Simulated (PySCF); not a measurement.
**How the electrostatic solvation energy scales with the dielectric constant**

System: HBrZn (SMILES [ZnH][Br]), singlet, at a GFN2-xTB geometry (such geometries of metal compounds can be far from the true shape). Level: PySCF with B3LYP/cc-pVDZ. Sums are taken with unrounded values, so a last digit can differ.

IEF-PCM at a fixed geometry gives E(solvent) - E(gas) = -12.45 kcal/mol in water (ε = 78.3553). Other solvents: methanol (ε = 32.613), 2-propanol (ε = 19.264), dichloromethane (ε = 8.93), tetrahydrofuran (ε = 7.4257).

Estimate the other solvents by scaling with f(ε) = (ε - 1)/(2ε + 1) (Onsager, for a dipole).

f = 0.4905 for water; each estimate is -12.45 × f(ε)/0.4905.
| solvent | f(ε) | estimate (kcal/mol) | IEF-PCM run (kcal/mol) |
|---|---|---|---|
| methanol | 0.4774 | -12.11 | -12.04 |
| 2-propanol | 0.4621 | -11.72 | -11.58 |
| dichloromethane | 0.4205 | -10.67 | -10.36 |
| tetrahydrofuran | 0.4054 | -10.29 | -9.93 |
The scaling leaves out higher multipoles, the cavity's shape and the solute's polarisation. Cavity and dispersion terms are in neither column.
